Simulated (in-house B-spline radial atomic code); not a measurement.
Ionisation energies along the 108-electron series, configuration 1s2 2s2 2p6 3s2 3p6 3d10 4s2 4p6 4d10 4f14 5s2 5p6 5d10 5f14 6s2 6p6 6d3/2(4) 6d5/2(2) 7s2, as differences of self-consistent energies. Dirac energy differences include first-order Breit, QED and recoil terms. NIST's values go from ground level to ground level; the uncertainty of those that are theory runs from under 0.1 % in few-electron ions to several per cent in heavy many-electron ones. Computed with an all-electron radial atomic-structure program (B-spline basis): Dirac-Hartree-Fock, jj configuration that fills j = l - 1/2 first, finite nuclei.

For ions that NIST doesn't list, the configuration is carried over from the isoelectronic series.

A number in brackets counts the electrons of a j subshell.

```json
{"ion": "Hs", "configuration after": "[Rn] 5f14 6d3/2(4) 6d5/2(1) 7s2", "ionisation energy (eV)": "6.91", "IE/(q+1)² (eV)": "6.9113", "-ε less Coulomb ΔSCF (eV)": "1.2154", "Breit and QED recoil part (eV)": "0.043403", "tabulated value (eV)": "7.6", "computed minus tabulated (eV)": "-0.69"}
{"ion": "Mt+", "configuration after": "[Rn] 5f14 6d3/2(4) 6d5/2(1) 7s2", "ionisation energy (eV)": "17.68", "IE/(q+1)² (eV)": "4.4197", "-ε less Coulomb ΔSCF (eV)": "1.0559", "Breit and QED recoil part (eV)": "0.047251", "tabulated value (eV)": "-", "computed minus tabulated (eV)": "-"}
{"ion": "Ds2+", "configuration after": "[Rn] 5f14 6d3/2(4) 6d5/2(1) 7s2", "ionisation energy (eV)": "30.11", "IE/(q+1)² (eV)": "3.3451", "-ε less Coulomb ΔSCF (eV)": "-", "Breit and QED recoil part (eV)": "0.048601", "tabulated value (eV)": "-", "computed minus tabulated (eV)": "-"}
{"ion": "Rg3+", "configuration after": "[Rn] 5f14 6d3/2(4) 6d5/2(1) 7s2", "ionisation energy (eV)": "43.94", "IE/(q+1)² (eV)": "2.7461", "-ε less Coulomb ΔSCF (eV)": "-", "Breit and QED recoil part (eV)": "0.048212", "tabulated value (eV)": "-", "computed minus tabulated (eV)": "-"}
{"ion": "Cn4+", "configuration after": "[Rn] 5f14 6d3/2(4) 6d5/2(1) 7s2", "ionisation energy (eV)": "59.03", "IE/(q+1)² (eV)": "2.361", "-ε less Coulomb ΔSCF (eV)": "-", "Breit and QED recoil part (eV)": "0.046418", "tabulated value (eV)": "-", "computed minus tabulated (eV)": "-"}
{"ion": "Fl6+", "configuration after": "[Rn] 5f14 6d3/2(4) 6d5/2(1) 7s2", "ionisation energy (eV)": "92.61", "IE/(q+1)² (eV)": "1.8901", "-ε less Coulomb ΔSCF (eV)": "-", "Breit and QED recoil part (eV)": "0.039222", "tabulated value (eV)": "-", "computed minus tabulated (eV)": "-"}
{"ion": "Mc7+", "configuration after": "[Rn] 5f14 6d3/2(4) 6d5/2(1) 7s2", "ionisation energy (eV)": "110.99", "IE/(q+1)² (eV)": "1.7343", "-ε less Coulomb ΔSCF (eV)": "-", "Breit and QED recoil part (eV)": "0.033967", "tabulated value (eV)": "-", "computed minus tabulated (eV)": "-"}
```

Cost: 14 timed runs behind this took 1.4 to 2.5 s of wall time each (median 1.8 s), on one thread (processor not recorded).
